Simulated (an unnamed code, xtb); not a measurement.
# Ranking isomers of C3H6O3S2

3 gas-phase structures of C3H6O3S2, from a drawn sample of its isomers (lower ones may exist). Each was relaxed with GFN2-xTB; where two conformers were screened, the lower at r2SCAN-D4/def2-SVP is listed:

A. `O=S(=O)(O)[C@@H]1CCS1`, a singlet
B. `C[C@@H]1CSS(=O)(=O)O1`, a singlet
C. `O=S1(=O)CCSCO1`, a singlet

Question: Which do you expect lowest at r2SCAN-D4/def2-SVP, and how would the others follow?

Answer: Calculated order at r2SCAN-D4/def2-SVP: C (0.0), B (6.8), A (39.9) kJ/mol.

Energies above the lowest of each column, in kJ/mol; the last columns are at PBE-D3(BJ)/def2-SVP geometries:

```csv
structure,GFN2-xTB,HF/STO-3G,r2SCAN-D4/def2-SVP,PBE-D3(BJ)/def2-SVP,CCSD(T)/def2-SVP + ΔMP2/def2-TZVPP
C,66.5,25.2,0.0,2.8,0.0
B,0.0,0.0,6.8,0.0,12.5
A,119.7,122.7,39.9,39.1,26.7
```

CCSD(T)/def2-SVP + ΔMP2/def2-TZVPP puts C lowest; GFN2-xTB picks B, HF/STO-3G picks B, PBE-D3(BJ)/def2-SVP picks B. Some further structures that were screened fall inside this span and aren't listed. Flexible structures stand in one conformer each, not always the lowest. ΔMP2 is the change of the MP2 energy from the smaller to the larger basis.

Programs: unnamed code, xtb 6.7.1.

Wall times with 14 atoms in the input: unnamed code (15 runs), 0.24 to 42 s each. They ran on 4 threads of Arm Neoverse V1. The hosts were shared with other jobs. The unnamed code was a development build.
